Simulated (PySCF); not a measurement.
Match the calculated data to a structure.

- NMR, other nuclei: isotropic shieldings of nuclei other than C and H, by class: 254 (3 F), 414 (1 F) ppm [GIAO PBE0/pcSseg-1]
- 1H NMR: chemical shifts (computed TMS as zero) by class: 5.99 (1 H), 5.21 (2 H), 3.13 (2 H), 1.95 (3 H) ppm [GIAO PBE0/pcSseg-1]
- 13C NMR: chemical shifts (computed TMS as zero) by class: 146.8 (1 C), 135.3 (1 C), 129.9 (1 C), 85.4 (1 C), 39.0 (1 C), 26.7 (1 C) ppm [GIAO PBE0/pcSseg-1]
- Dipole: 2.67 D [PBE0/pcSseg-1]
- Rotational structure: rotational constants A, B, C: 2.142, 0.717, 0.619 GHz [GFN2-xTB]

The electronic properties come from PySCF, for the isolated species, density fitting. Levels stand in brackets. Geometry: GFN2-xTB, one conformer, isolated molecule. NMR values are class means; diastereotopic atoms form classes of their own.

Task: Which candidate is it?
A. `C#Cc1pc(C)pc(F)p1`
B. `FC/C=C/CCC(F)(F)F`
C. `C/C(=C/CC(F)(F)F)CF`

Result: C. It is `C/C(=C/CC(F)(F)F)CF`. Numbering: `[CH3:1]/[C:2](=[CH:3]/[CH2:4][C:5]([F:6])([F:7])[F:8])[CH2:9][F:10]`. Its formula, C6H8F4, gives 1 degree of unsaturation: 0 rings and 1 π bond in the structure found. 6 carbons fall into 6 classes; from least to most shielded: fully substituted alkene carbon [C2] (146.8 ppm), CF3 carbon [C5] (135.3 ppm), alkene CH carbon [C3] (129.9 ppm), sp3 C–F carbon [C9] (85.4 ppm), allylic carbon [C4] (39.0 ppm), allylic carbon [C1] (26.7 ppm). Hydrogen classes from least to most shielded: 1 H on an alkene CH carbon, C3 (5.99 ppm), 2 H on an sp3 C–F carbon, C9 (5.21 ppm, a mean of values up to 0.6 ppm apart in this geometry), 2 H on an allylic carbon, C4 (3.13 ppm, a mean of values up to 0.6 ppm apart in this geometry), 3 H on an allylic carbon, C1 (1.95 ppm). The other shieldings belong to: 254 ppm, fluorine of a CF3 group [F6/F7/F8]; 414 ppm, alkyl fluorine [F10]. The optimised geometry has point group C1 and is an asymmetric top.

The others, at the same levels:
- `FC/C=C/CCC(F)(F)F` fails: its computed 13C shifts are 135.8 (1 C), 135.6 (1 C), 133.8 (1 C), 85.9 (1 C), 39.9 (1 C), 31.9 (1 C) ppm, 1H shifts are 6.10 (1 H), 5.74 (1 H), 5.30 (2 H), 2.48 (2 H), 2.09 (2 H) ppm and rotational constant A is 3.639 GHz (against 2.142 GHz).
- `C#Cc1pc(C)pc(F)p1` fails: it has 4 hydrogens where the 1H data count 8; its computed 13C shifts are 255.5 (1 C), 219.7 (1 C), 192.2 (1 C), 114.2 (1 C), 91.0 (1 C), 31.4 (1 C) ppm, 1H shifts are 4.90 (1 H), 3.49 (3 H) ppm and rotational constant A is 1.131 GHz (against 2.142 GHz).

Each candidate is one conformer, not necessarily the lowest. The conformers computed, where there is a choice (atom-mapped SMILES and torsion angles):
- `[CH3:1]/[C:2](=[CH:3]/[CH2:4][C:5]([F:6])([F:7])[F:8])[CH2:9][F:10]`: C2–C3–C4–C5 -121°, C3–C4–C5–F6 -178°, C1–C2–C9–F10 129°
- `[F:1][CH2:2]/[CH:3]=[CH:4]/[CH2:5][CH2:6][C:7]([F:8])([F:9])[F:10]`: F1–C2–C3–C4 1°, C3–C4–C5–C6 117°, C4–C5–C6–C7 180°, C5–C6–C7–F8 60°

Cost: 3 timed runs behind this (PBE0/pcSseg-1 NMR shielding; inputs of 14 to 18 atoms) needed 33 to 70 s of wall time each, on one thread of Arm Neoverse N1 or Arm Neoverse V2 (where recorded). Some hosts were shared, so the times are rough.
